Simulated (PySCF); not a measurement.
H$_{5}$OSi$_{2}$ (SMILES [SiH2]O[SiH3]), doublet, geometry from GFN2-xTB.

PySCF was given this input:
```python
from pyscf import gto, scf, dft, solvent

mol = gto.Mole()
mol.atom = '''
    Si    1.542879   -0.437625    0.394878
    O    -0.036945   -0.096818    0.237107
    Si   -1.434724    0.418562   -0.392864
    H     1.896584   -1.425270   -0.614958
    H     2.282265    0.815616    0.341642
    H    -1.245981    1.800745   -0.832199
    H    -1.755683   -0.455964   -1.519640
    H    -2.395801    0.306283    0.700098
'''
mol.basis = '6-31g*'
mol.charge = 0
mol.spin = 1
mol.verbose = 3
mol.build()

mf = dft.UKS(mol)
mf.xc = 'pbe0'
mf = mf.PCM()
mf.with_solvent.method = 'SS(V)PE'
mf.with_solvent.eps = 46.826
mf.kernel()
```

Q: What does this run give for the number of basis functions, Mulliken (on the basis functions themselves) charges in atom order, total energy?

A: 
| Property | Result |
|---|---|
| number of basis functions | 60 |
| Mulliken (on the basis functions themselves) charges in atom order | Si1 0.42, O2 -0.62, Si3 0.59, H4 -0.07, H5 -0.07, H6 -0.09, H7 -0.09, H8 -0.08 |
| total energy | -656.8431 Eh |

These values belong to the state on which the SCF converged, which isn't shown to be the lowest.
